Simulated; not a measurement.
Bi3+, 80 electrons, occupied as [Hg] (the NIST ground configuration). Method: scalar-relativistic Kohn-Sham, exchange-only PBE, spin-polarised, spherical densities, point nucleus; computed with a radial shooting solver on a logarithmic mesh with Libxc functionals.

Normalised radial functions P(r) = r R(r), r in bohr:

r	4f	5d	6s
0.000942	0.0000	0.0000	0.0373
0.001266	0.0000	0.0000	0.0456
0.001703	0.0000	0.0001	0.0552
0.002289	0.0000	0.0001	0.0657
0.003053	0.0000	0.0002	0.0762
0.004105	0.0000	0.0005	0.0858
0.005519	0.0000	0.0012	0.0919
0.007421	0.0001	0.0025	0.0911
0.009977	0.0002	0.0055	0.0788
0.01331	0.0005	0.0114	0.0513
0.01789	0.0016	0.0235	0.0044
0.02405	0.0044	0.0467	-0.0572
0.03234	0.0120	0.0880	-0.1167
0.04348	0.0311	0.1541	-0.1418
0.05799	0.0747	0.2405	-0.0977
0.07796	0.1703	0.3281	0.0263
0.1048	0.3531	0.3538	0.1660
0.1409	0.6509	0.2342	0.1865
0.188	1.0290	-0.0516	0.0111
0.2527	1.3949	-0.3961	-0.2355
0.3398	1.5575	-0.5168	-0.2417
0.4568	1.3994	-0.2122	0.0925
0.6142	0.9913	0.3893	0.4138
0.8191	0.5481	0.8890	0.2993
1.101	0.2181	1.0146	-0.2309
1.481	0.0593	0.7771	-0.7223
1.991	0.0101	0.4244	-0.8132
2.676	0.0009	0.1605	-0.5493
3.57	0.0000	0.0403	-0.2354
4.799	0.0000	0.0053	-0.0546
6.453	0.0000	0.0003	-0.0059

4f: eigenvalue -179.15 eV, 0 radial nodes, <r> = 0.441 bohr, 90 % of the charge inside 0.698 bohr. 5d: eigenvalue -53.406 eV, 2 radial nodes at r = 0.180, 0.511 bohr, <r> = 1.22 bohr, 90 % of the charge inside 1.83 bohr. 6s: eigenvalue -39.008 eV, 5 radial nodes at r = 0.0183, 0.0740, 0.190, 0.427, 0.982 bohr, <r> = 2.03 bohr, 90 % of the charge inside 2.91 bohr.

The run behind this took 0.29 s of wall time on one thread of Arm Neoverse V2. The host was shared with other jobs, which can slow a run.
